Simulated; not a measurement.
Results of a calculation; reference values are marked as such.
Task: These are the eigenvalues of the occupied orbitals of an atom or ion with whole-number occupations (hartree). Level of theory: Dirac Kohn-Sham, BLYP, spin-unpolarised, spherical densities, finite nucleus; Fermi nuclear charge, rms radius of each element as measured or else 0.836 A^(1/3) + 0.57 fm (a radial shooting solver on a logarithmic mesh with Libxc functionals).

1s1/2: -6705.187
2s1/2: -1357.335
2p1/2: -1322.213
2p3/2: -962.5545
3s1/2: -368.2044
3p1/2: -350.9510
3p3/2: -264.3725
3d3/2: -237.1275
3d5/2: -221.9835
4s1/2: -110.3100
4p1/2: -101.8915
4p3/2: -77.40340
4d3/2: -64.23235
4d5/2: -60.19655
4f5/2: -42.88891
4f7/2: -41.71009
5s1/2: -34.52779
5p1/2: -30.79734
5p3/2: -23.84642
5d3/2: -18.37572
5d5/2: -17.36807
6s1/2: -12.79051
6p1/2: -11.38783
5f5/2: -10.90547
5f7/2: -10.68942
6p3/2: -9.66060

Which element is it, and in what charge state? The configuration may be excited.

Result: Z = 110, darmstadtium, charge +14: Ds14+ in [Hg] 5f(5/2: 5, 7/2: 8) 6p(1/2: 2, 3/2: 1). The list shows which subshells hold electrons but not how many an open one holds; the 1s level, -6705.2 hartree, gives Z - s = 115.8 by -(Z - s)^2/2, which with screening and relativity narrows Z to a few neighbours, and the depths of the outer levels then fix element, charge and occupations together.

Run time: the calculation behind this took 0.56 s of wall time on one thread (processor not recorded).
